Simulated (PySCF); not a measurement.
C6H10FPS.
Cartesian coordinates in Å at the PBE0-D3(BJ)/def2-SVP level; atoms count from 1:
```
atom  x, y, z in Å
C1    -2.5522   -0.4945   -0.1936
C2    -1.1534    0.0147   -0.2579
C3    -0.7384    1.1813    0.2593
F4    -1.5521    2.0113    0.9136
C5     0.6817    1.6063    0.0998
P6     1.5070    0.0413   -0.4464
C7     1.9141   -0.7957    1.1180
S8     2.9621    0.1561   -1.7260
C9    -0.0762   -0.7517   -0.9766
H10   -3.2037    0.1976    0.3561
H11   -2.5914   -1.4793    0.3014
H12   -2.9654   -0.6312   -1.2069
H13    0.8149    2.3656   -0.6889
H14    1.1194    2.0021    1.0296
H15    1.0410   -0.8265    1.7867
H16    2.2511   -1.8158    0.8859
H17    2.7423   -0.2558    1.5978
H18   -0.0716   -1.8268   -0.7303
H19   -0.1513   -0.6676   -2.0742
```

Computed with PySCF at PBE0/pcSseg-1, non-relativistic, on one gas-phase PBE0-D3(BJ)/def2-SVP geometry that isn't relaxed in the solvent. The solvent is an IEF-PCM continuum (cavity from Bondi-type radii × 1.2). Specific hydrogen bonds and non-electrostatic terms are outside this model.

Gas phase at PBE0/pcSseg-1: HOMO -6.54 eV, LUMO 0.04 eV, dipole 3.95 D.

Q: What does the continuum do to the energy, the frontier levels and the dipole at PBE0/pcSseg-1 in benzene and chloroform?

A: 
```json
{"solvent": "benzene", "ε": "2.271", "E(solvent) − E(gas) (kcal/mol)": "-4.06", "polarisation term (kcal/mol)": "-4.50", "distortion of the solute (kcal/mol)": "0.44", "HOMO (eV)": "-6.68", "LUMO (eV)": "0.18", "dipole (D)": "4.70"}
{"solvent": "chloroform", "ε": "4.711", "E(solvent) − E(gas) (kcal/mol)": "-6.42", "polarisation term (kcal/mol)": "-7.55", "distortion of the solute (kcal/mol)": "1.13", "HOMO (eV)": "-6.78", "LUMO (eV)": "0.25", "dipole (D)": "5.16"}
```

The polarisation term is half the interaction of the solute with the surface charges that it induces; the rest is the cost of distorting the solute's density. The sum is the electrostatic part of solvation alone. From benzene to chloroform the lowering changes by a factor 1.58, Onsager's factor (ε − 1)/(2ε + 1) by 1.55 and ε itself by 2.1.

Q: Which radius a makes the point-dipole formula ΔE = −[(ε − 1)/(2ε + 1)]·μ²/a³ give the value in chloroform, with the gas-phase dipole?

A: μ = 1.554 au and |ΔE| = 0.01023 Eh give a = 2.32 Å; the farthest nucleus lies 3.43 Å from the centroid of the nuclei, so such a sphere wouldn't even hold the nuclei. The formula assumes a rigid point dipole at the centre of a sphere.

Q: Give the dipole vector in the frame of the coordinates (D, pointing from negative to positive charge), gas and chloroform.

A: Gas (-2.84, -1.29, 2.43), solvent (-3.70, -1.62, 3.21). Its length changes by +31 % and its direction by less than 1°.

Q: Which Hirshfeld charges (PBE0/pcSseg-1) respond most in benzene (means over atoms taken as equivalent)?

A: 
| atoms | environment | gas (e) | solvent (e) | change |
| --- | --- | --- | --- | --- |
| S8 | sulfur bonded to P | -0.341 | -0.382 | -0.041 |
| P6 | phosphorus bonded to 3 C and S | +0.353 | +0.360 | +0.007 |
| H18 | methylene hydrogen | +0.050 | +0.055 | +0.005 |
| H14 | methylene hydrogen | +0.055 | +0.060 | +0.005 |
| F4 | vinyl fluorine | -0.074 | -0.079 | -0.005 |
| H15/H16/H17 | methyl hydrogen | +0.053 | +0.057 | +0.004 |

Q: Which Mayer bond orders change most in benzene?

A: 
| bond | length (Å) | gas | solvent | change |
| --- | --- | --- | --- | --- |
| P6–S8 | 1.941 | 1.757 | 1.687 | -0.070 |
| P6–C7 | 1.820 | 0.953 | 0.966 | +0.013 |
| P6–C9 | 1.848 | 0.869 | 0.881 | +0.012 |
| C5–P6 | 1.852 | 0.863 | 0.874 | +0.011 |
| C3–F4 | 1.334 | 0.946 | 0.939 | -0.007 |
| C5–H14 | 1.101 | 0.915 | 0.911 | -0.004 |
| C9–H18 | 1.103 | 0.930 | 0.926 | -0.004 |
| C5–H13 | 1.103 | 0.909 | 0.906 | -0.003 |

Q: How do the nuclear quadrupole coupling constants eQVzz/h respond in benzene?

A: 
```tsv
nucleus	Q (barn)	gas (MHz)	solvent (MHz)	η gas	η solvent
33S at S8	-0.06781	-36.93	-36.36	0.09	0.08
```

Timing: 3 timed runs behind this (PBE0/pcSseg-1 NMR shielding; inputs of 19 atoms) took 44 to 46 s of wall time each, on one thread of Arm Neoverse V2. The hosts were shared, so the times are rough.
